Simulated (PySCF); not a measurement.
# $^{29}$Si chemical shifts

All values are calculated (PySCF): coordinates at the GFN2-xTB level, shielding tensors at PBE0/pcSseg-1 (GIAO). Single conformer, fast rotation and ring inversion assumed for equivalent nuclei, relativity neglected, isolated molecule.

Shieldings were converted by a linear fit to measured shifts: $^{29}$Si: δ = 279.94 − 0.822σ (rms 8.9 ppm, 72 shifts, 25.8 ppm with the 6 outliers that the fit left out vs TMS, solution or neat liquid). A few per cent of atoms miss by over 2 rms, more outside the fitted compound classes.

Give the $^{29}$Si shifts of `C=C[Si@](N)(O[SiH3])N(C)C`, `[H]/N=C\C(C=O)=C/[SiH2][SiH3]`, `F[C@@H]1[SiH2]C=C[SiH2][C@H]1F`, `C=CC(=C)[Si@@H](N)P`, `CN[Si@@H]1CC[Si@](C)(N)O1`, `C=N[C@@H](C)[Si@](C)(O)[SiH2]N`, `CC1=C(F)[SiH2][Si@H]1O`.

Results:


```json
{"compound": "[CH2:1]=[CH:2][Si@:3]([NH2:4])([O:5][SiH3:6])[N:7]([CH3:8])[CH3:9]", "environment": "Si3: silicon bonded to C, 2 N, O", "δ (ppm)": "-40.6"}
{"compound": "[CH2:1]=[CH:2][Si@:3]([NH2:4])([O:5][SiH3:6])[N:7]([CH3:8])[CH3:9]", "environment": "Si6: silicon bonded to O, 3 H", "δ (ppm)": "-45.6"}
{"compound": "[H]/[N:1]=[CH:2]\\[C:3]([CH:4]=[O:5])=[CH:6]/[SiH2:7][SiH3:8]", "environment": "Si7: silicon bonded to C, Si, 2 H", "δ (ppm)": "-80.4"}
{"compound": "[H]/[N:1]=[CH:2]\\[C:3]([CH:4]=[O:5])=[CH:6]/[SiH2:7][SiH3:8]", "environment": "Si8: silicon bonded to Si, 3 H", "δ (ppm)": "-99.8"}
{"compound": "F[C@@H]1[SiH2]C=C[SiH2][C@H]1F", "environment": "silicon bonded to 2 C, 2 H, in a 6-membered ring (×2)", "δ (ppm)": "-58.0"}
{"compound": "C=CC(=C)[Si@@H](N)P", "environment": "silicon bonded to C, N, P, H", "δ (ppm)": "-22.0"}
{"compound": "[CH3:1][NH:2][Si@@H:3]1[CH2:4][CH2:5][Si@:6]([CH3:7])([NH2:8])[O:9]1", "environment": "Si6: silicon bonded to 2 C, N, O, in a 5-membered ring", "δ (ppm)": "-3.1"}
{"compound": "[CH3:1][NH:2][Si@@H:3]1[CH2:4][CH2:5][Si@:6]([CH3:7])([NH2:8])[O:9]1", "environment": "Si3: silicon bonded to C, N, O, H, in a 5-membered ring", "δ (ppm)": "-10.6"}
{"compound": "[CH2:1]=[N:2][C@@H:3]([CH3:4])[Si@:5]([CH3:6])([OH:7])[SiH2:8][NH2:9]", "environment": "Si5: silicon bonded to 2 C, O, Si", "δ (ppm)": "-0.2"}
{"compound": "[CH2:1]=[N:2][C@@H:3]([CH3:4])[Si@:5]([CH3:6])([OH:7])[SiH2:8][NH2:9]", "environment": "Si8: silicon bonded to N, Si, 2 H", "δ (ppm)": "-57.3"}
{"compound": "[CH3:1][C:2]1=[C:3]([F:4])[SiH2:5][Si@H:6]1[OH:7]", "environment": "Si6: silicon bonded to C, O, Si, H, in a 4-membered ring", "δ (ppm)": "-25.4"}
{"compound": "[CH3:1][C:2]1=[C:3]([F:4])[SiH2:5][Si@H:6]1[OH:7]", "environment": "Si5: silicon bonded to C, Si, 2 H, in a 4-membered ring", "δ (ppm)": "-53.1"}
```

Cost: 7 timed runs behind this (PBE0/pcSseg-1 NMR shielding; inputs of 14 to 23 atoms) needed 33 s to 2.1 min of wall time each (median 83 s), on one thread of Arm Neoverse N1 or Arm Neoverse V1. The hosts were shared with other jobs, which can slow a run.
